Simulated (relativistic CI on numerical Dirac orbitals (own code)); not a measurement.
Fm³⁺ (5f11) in a crystal field

Calculated by Dirac-Coulomb-Breit CI, orbitals from a KLI potential per configuration, model QED (radiative potential, 1s self-energy scaled to tabulated hydrogen-like ionisation energies), valence Slater integrals scaled by 0.8, one configuration in a parametric crystal field (own radial code).

Field parameters in Wybourne normalisation; cubic f-shell fields have B⁴₄ = √(5/14) B⁴₀ and B⁶₄ = −√(7/2) B⁶₀. The field is a parameter set, without covalency.

S and J are read from ⟨S²⟩ = S(S + 1) and ⟨J²⟩ = J(J + 1) of each level; they are not fictitious spins.

Oh, B40 = -6300, B60 = 510 cm⁻¹, the lowest 16 levels:

| E (cm⁻¹) | Degeneracy | Irrep | S | J |
| --- | --- | --- | --- | --- |
| 0.0 | 2 | Γ6 | 1.41 | 7.49 |
| 113 | 4 | Γ8 | 1.41 | 7.49 |
| 515 | 2 | Γ7 | 1.42 | 7.49 |
| 1014 | 4 | Γ8 | 1.41 | 7.47 |
| 1244 | 4 | Γ8 | 1.42 | 7.47 |
| 9099 | 2 | Γ6 | 1.00 | 4.53 |
| 9339 | 4 | Γ8 | 0.99 | 4.49 |
| 9737 | 4 | Γ8 | 1.00 | 4.56 |
| 10723 | 2 | Γ6 | 1.03 | 5.49 |
| 10967 | 4 | Γ8 | 1.04 | 5.53 |
| 11353 | 2 | Γ7 | 1.09 | 5.64 |
| 11787 | 4 | Γ8 | 1.04 | 5.47 |
| 13000 | 4 | Γ8 | 1.46 | 6.46 |
| 13132 | 2 | Γ7 | 1.46 | 6.45 |
| 13723 | 2 | Γ7 | 1.42 | 6.38 |
| 13792 | 4 | Γ8 | 1.45 | 6.43 |

Principal g values of the ground doublet: 5.91, 5.91, 5.91.

D3d, B20 = 4120, B40 = 50, B43 = -1720, B60 = 480, B63 = -1590, B66 = 160 cm⁻¹, the lowest 10 levels:

```
E (cm⁻¹)  Degeneracy  Irrep     S     J
     0.0           2     Γ4  1.42  7.49
     149           2  Γ5+Γ6  1.41  7.49
     272           2     Γ4  1.41  7.49
     321           2     Γ4  1.41  7.49
     428           2  Γ5+Γ6  1.42  7.49
     781           2     Γ4  1.42  7.50
    1087           2     Γ4  1.42  7.49
    1479           2  Γ5+Γ6  1.42  7.49
    8585           2  Γ5+Γ6  1.02  4.59
    8953           2     Γ4  1.01  4.59
```

Principal g values of the ground doublet: 1.31, 9.24, 9.24.

Oh, B40 = 1990, B60 = 1620 cm⁻¹, the lowest 10 levels:

```
E (cm⁻¹)  Degeneracy  Irrep     S     J
     0.0           2     Γ7  1.42  7.50
     384           4     Γ8  1.42  7.50
     806           4     Γ8  1.42  7.50
     899           2     Γ6  1.42  7.49
    1532           4     Γ8  1.41  7.49
    9292           2     Γ6  0.98  4.52
    9380           4     Γ8  1.00  4.55
    9793           4     Γ8  1.02  4.56
   11339           4     Γ8  1.04  5.49
   11390           2     Γ7  1.02  5.52
```

Principal g values of the ground doublet: 6.77, 6.77, 6.77.

Oh, B40 = -2920, B60 = 1550 cm⁻¹, the lowest 16 levels:

```
E (cm⁻¹)  Degeneracy  Irrep     S     J
     0.0           2     Γ7  1.42  7.50
     248           4     Γ8  1.42  7.49
     316           2     Γ6  1.42  7.49
    1121           4     Γ8  1.42  7.49
    1357           4     Γ8  1.41  7.49
    8988           2     Γ6  0.99  4.54
    9408           4     Γ8  0.99  4.53
    9772           4     Γ8  1.02  4.56
   11150           2     Γ6  1.02  5.50
   11205           4     Γ8  1.05  5.54
   11413           2     Γ7  1.06  5.59
   11739           4     Γ8  1.01  5.46
   13277           2     Γ7  1.43  6.41
   13310           4     Γ8  1.44  6.41
   13565           4     Γ8  1.43  6.21
   13691           2     Γ7  1.47  6.49
```

Principal g values of the ground doublet: 6.76, 6.76, 6.76.

D3h, B20 = 400, B40 = -2040, B60 = -1900, B66 = 440 cm⁻¹, the lowest 16 levels:

| E (cm⁻¹) | Degeneracy | S | J |
| --- | --- | --- | --- |
| 0.0 | 2 | 1.42 | 7.50 |
| 38.2 | 2 | 1.42 | 7.50 |
| 194 | 2 | 1.42 | 7.50 |
| 206 | 2 | 1.42 | 7.50 |
| 342 | 2 | 1.42 | 7.50 |
| 346 | 2 | 1.42 | 7.50 |
| 623 | 2 | 1.42 | 7.50 |
| 771 | 2 | 1.42 | 7.50 |
| 8973 | 2 | 1.00 | 4.50 |
| 9030 | 2 | 0.99 | 4.51 |
| 9067 | 2 | 0.99 | 4.50 |
| 9188 | 2 | 1.00 | 4.50 |
| 9264 | 2 | 1.01 | 4.53 |
| 10932 | 2 | 1.02 | 5.50 |
| 10935 | 2 | 1.02 | 5.49 |
| 11007 | 2 | 1.02 | 5.50 |

Principal g values of the ground doublet: 0.00, 0.00, 17.67.

The next free-ion level lies 8806 cm⁻¹ above the lowest; the field splits the ground level into components whose J stays near 15/2 as long as their spread is small against that gap.

Levels of this model without a field, named by their leading LS term (the scale mimics covalency, so terms lie below those of the real free ion): 4I°_15/2 0, 2G°_9/2 8806, 2H°_11/2 10740, 4I°_13/2 12697, 2P°_3/2 13890, 4I°_9/2 19990, 2D°_5/2 21214, 4G°_11/2 22269 cm⁻¹.
